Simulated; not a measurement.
Relaxations of different proposals for one formula. Zn(Et)2, drawn as C[CH2][Zn][CH2]C. Multiplicity 1 throughout.

Atoms are numbered as in this geometry, which each start damages in one way:

```xyz
15

Zn    -0.1148     0.0293     0.2726
C      1.6026    -0.8488     1.0473
C      1.6662    -2.3437     0.7306
H      1.6480    -0.7213     2.1299
H      2.4975    -0.3704     0.6457
H      1.6856    -2.5203    -0.3441
H      0.8124    -2.8742     1.1483
H      2.5711    -2.7857     1.1546
C     -1.7891     0.8913    -0.6072
C     -1.5057     2.3080    -1.1085
H     -2.6199     0.9333     0.0988
H     -2.1339     0.2878    -1.4489
H     -0.7217     2.3118    -1.8649
H     -1.1966     2.9623    -0.2948
H     -2.4019     2.7406    -1.5594
```
Charge 0, spin multiplicity 1.

Method: PBE0/def2-TZVP, restricted.

```
                               start  first stationary point                                                  final structure  point group  ΔE (kcal/mol)
-  ---------------------------------  ----------------------  ---------------------------------------------------------------  -----------  -------------
A      bond C2-H5 stretched by 0.5 A       very flat minimum                                                       same bonds           C2            5.1
B  positions of Zn1 and C2 exchanged       very flat minimum  lost Zn–C, C–C; formed Zn–C, C–C (bonds: 2 C–C, 10 C–H, 2 C–Zn)           C1            0.0
C      bond C3-H6 stretched by 1.4 A       very flat minimum                                                       same bonds           C2            5.1
D     all coordinates scaled by 1.25       very flat minimum                                                       same bonds           C2            5.1
E     all coordinates scaled by 0.88       very flat minimum                                                       same bonds           C2            5.1
F  positions of Zn1 and C9 exchanged       very flat minimum  lost Zn–C, C–C; formed Zn–C, C–C (bonds: 2 C–C, 10 C–H, 2 C–Zn)           C1            0.0
```

Starts B and F end as a different isomer, methyl(n-propyl)zinc, CH3–Zn–CH2CH2CH3; the other four return to diethylzinc. ΔE is the electronic energy of the final structure above the lowest one found. Bonds are judged by distance (1.2 times the sum of covalent radii, 1.32 for bridging hydrogen, 1.5 where pieces are held stiffly; atoms across a flat four-ring of two O, N, S or halogen bridges, and doubly bridged s-block atoms, are not joined). A few starts can't show that the lowest structure is among them.
